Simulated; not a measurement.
Species: Zr14+. Configuration: [Ne] 3s2 3p(1/2: 1, 3/2: 4) 3d(3/2: 4, 5/2: 5) (not the ground configuration).

All-electron calculation, Dirac Kohn-Sham, relativistic LDA (MacDonald-Vosko exchange, VWN5 correlation), spin-unpolarised, spherical densities, finite nucleus; Fermi nuclear charge, rms radius 4.2694 fm. Program: a radial shooting solver on a logarithmic mesh with Libxc functionals.

Energy parts (Ry):
total: -7010.15113
kinetic: 7229.37349
electron-nucleus: -16248.57339
Hartree: 2198.26920
exchange-correlation: -189.22043

Orbitals (lengths in bohr, moments of r in powers of bohr; r(90%) holds 90 % of the orbital's charge):
\begin{tabular}{lrrr}
orbital & occ. & eigenvalue (Ry) & r(90%) \\ \hline
1s1/2 & 2 & -1329.440 & 0.0666 \\
2s1/2 & 2 & -206.5135 & 0.251 \\
2p1/2 & 2 & -191.6807 & 0.227 \\
2p3/2 & 4 & -185.3886 & 0.233 \\
3s1/2 & 2 & -53.36014 & 0.659 \\
3p1/2 & 1 & -47.77988 & 0.662 \\
3p3/2 & 4 & -46.69896 & 0.675 \\
3d3/2 & 4 & -36.86404 & 0.666 \\
3d5/2 & 5 & -36.65549 & 0.669 \\
\end{tabular}

The highest occupied level is 3d5/2 at -498.72 eV. Summed over all electrons, <r^2> = 3.736 bohr^2, which gives a Langevin (diamagnetic) susceptibility term of -2.96 x 10^-6 cm^3/mol. The density falls to 0.001 e/bohr^3 at r = 1.40 bohr.

The run behind this needed 0.16 s (wall time) on one thread (processor not recorded).
